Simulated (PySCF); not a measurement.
Compound: C2H3BBr3N.
SMILES: `CC#[N+][B-](Br)(Br)Br`

The closed-shell ground state was solved at several levels (PySCF, density fitting, gas phase). Geometry: GFN2-xTB; no solvent, vibrations or thermal averaging. GFN2-xTB frequencies show an imaginary mode (33i cm⁻¹), so this geometry is no minimum at that level. The calculation is non-relativistic and has no spin–orbit coupling, an omission that weighs most on bromine.

```csv
level,basis functions,HOMO (eV),LUMO (eV),gap (eV),dipole (D)
PBE0/pcSseg-1,206,-7.08,-1.82,5.26,9.63
wB97X-D/def2-SVPD,227,-8.99,-0.15,8.84,9.67
```

Q: Estimate the row for B3LYP/pcJ-1 (pcSseg-1 on Br), a basis of 261 functions; the other rows only guide the guess.

A: HOMO -6.74 eV, LUMO -2.01 eV, gap 4.73 eV, dipole 9.46 D.

Q: Over all these levels, which gives the widest orbital gap and which the narrowest?

A: wB97X-D/def2-SVPD (range-separated hybrid) has the widest, 8.84 eV, and B3LYP/pcJ-1 (pcSseg-1 on Br) (global hybrid, 20 % exact exchange) the narrowest, 4.73 eV. Functional and basis both differ between the two, so the spread mixes both effects.

Q: How far do the dipole and the HOMO energy spread over the levels?

A: The dipole runs from 9.46 to 9.67 D (mean 9.59 D) and the HOMO from -8.99 to -6.74 eV.

Timing: 3 timed runs behind this (inputs of 10 atoms) took 69 s to 2.9 min of wall time each, on one thread of Arm Neoverse N1. Among them: PBE0/pcSseg-1 NMR shielding, 69 s; TDDFT wB97X-D/def2-SVPD, 1.9 min. The times give a sense of scale, and aren't a controlled comparison. The hosts were shared, so the times are rough.
